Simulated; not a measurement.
Two members of one family (Series M2X6 triple bond), computed with an electronic-structure code in the gas phase; def2 core potentials for Mo, no spin–orbit coupling. Binding counts from free atoms in the multiplicity of their measured ground term, without zero-point energy. The structures are stationary points that may keep the symmetry of their start. Remarks come from the PBE and PBE0 runs and from stability tests at other levels; not every state was tested.

First: Mo2(Me)6 (singlet, charge 0, r2SCAN-D4/def2-SVP geometry).

```csv
atom,x (Å),y (Å),z (Å)
Mo1,-0.702,0.333,-0.786
C2,0.538,1.101,-2.294
C3,-1.728,-1.417,-1.327
C4,-1.899,1.768,0.170
Mo5,0.704,-0.331,0.786
C6,0.373,-2.399,0.931
C7,0.124,0.757,2.484
C8,2.594,0.191,0.036
H9,1.088,0.249,-2.741
H10,1.290,1.836,-1.959
H11,-0.099,1.559,-3.076
H12,-1.083,-2.276,-1.583
H13,-2.388,-1.188,-2.187
H14,-2.359,-1.723,-0.471
H15,-2.360,1.433,1.114
H16,-2.695,2.086,-0.533
H17,-1.267,2.646,0.406
H18,-0.682,-2.694,1.067
H19,0.974,-2.794,1.772
H20,0.727,-2.870,-0.006
H21,0.844,0.548,3.299
H22,-0.877,0.403,2.797
H23,0.052,1.849,2.332
H24,2.661,1.296,0.037
H25,2.804,-0.150,-0.992
H26,3.367,-0.210,0.721
```

```json
{"level": "PBE-D4/def2-SVP", "HOMO (eV)": "-5.08", "LUMO (eV)": "-2.05", "gap (eV)": "3.03", "binding per atom (eV)": "3.88"}
{"level": "PBE0-D4/def2-SVP", "HOMO (eV)": "-6.18", "LUMO (eV)": "-1.29", "gap (eV)": "4.89", "binding per atom (eV)": "3.76"}
```

Remarks: restricted SCF unstable in HF.

Second: Mo2(OMe)6 (singlet, charge 0, r2SCAN-D4/def2-SVP geometry).

| atom | x (Å) | y (Å) | z (Å) |
| --- | --- | --- | --- |
| Mo1 | 1.410 | -0.050 | 0.029 |
| O2 | 1.796 | -1.125 | 1.531 |
| C3 | 1.080 | -1.956 | 2.405 |
| O4 | 1.819 | 1.788 | 0.239 |
| C5 | 1.100 | 2.986 | 0.353 |
| O6 | 1.872 | -0.776 | -1.652 |
| C7 | 1.203 | -1.388 | -2.722 |
| Mo8 | -0.800 | -0.080 | -0.028 |
| O9 | -1.241 | 0.985 | -1.531 |
| C10 | -0.559 | 1.743 | -2.494 |
| O11 | -1.032 | -1.969 | -0.241 |
| C12 | -2.336 | -2.500 | -0.326 |
| O13 | -1.315 | 0.634 | 1.647 |
| C14 | -0.680 | 1.161 | 2.783 |
| H15 | 1.022 | -2.983 | 2.003 |
| H16 | 1.595 | -1.992 | 3.382 |
| H17 | 0.046 | -1.595 | 2.566 |
| H18 | 0.005 | 2.827 | 0.310 |
| H19 | 1.383 | 3.675 | -0.463 |
| H20 | 1.340 | 3.480 | 1.312 |
| H21 | 1.755 | -1.191 | -3.659 |
| H22 | 0.170 | -1.009 | -2.836 |
| H23 | 1.150 | -2.481 | -2.571 |
| H24 | 0.538 | 1.599 | -2.437 |
| H25 | -0.778 | 2.817 | -2.357 |
| H26 | -0.897 | 1.454 | -3.505 |
| H27 | -2.503 | -3.224 | 0.493 |
| H28 | -3.129 | -1.726 | -0.258 |
| H29 | -2.467 | -3.029 | -1.286 |
| H30 | 0.416 | 1.018 | 2.752 |
| H31 | -1.072 | 0.668 | 3.692 |
| H32 | -0.891 | 2.242 | 2.869 |

Problem. Estimate how these quantities change from the first to the second (second minus first).

Solution. 
```json
{"level": "PBE-D4/def2-SVP", "Δ HOMO (eV)": "0.26", "Δ LUMO (eV)": "0.39", "Δ gap (eV)": "0.13", "Δ binding per atom (eV)": "0.39"}
{"level": "PBE0-D4/def2-SVP", "Δ HOMO (eV)": "0.05", "Δ LUMO (eV)": "0.27", "Δ gap (eV)": "0.22", "Δ binding per atom (eV)": "0.33"}
```

Remarks: restricted SCF unstable in HF.

Run times: 13 timed runs behind this (inputs of 26 to 32 atoms) needed 4.2 s to 1.8 min of wall time each (median 23 s), on 4 threads of AMD EPYC 9R45 or Arm Neoverse V1. Among them: PBE-D4/def2-SVP single point (5 runs), 4.2 to 23 s each; PBE0-D4/def2-SVP single point (5 runs), 8 to 42 s each; r2SCAN-D4/def2-SVP relaxation (2 runs), 91 s to 1.8 min each. Launch command: `dft run in.yaml --threads 4 --pin off --events-out ev --progress --plain --max-ram 6963MiB`. The times give a sense of scale, and aren't a controlled comparison. The hosts were shared, and the program was a development build.
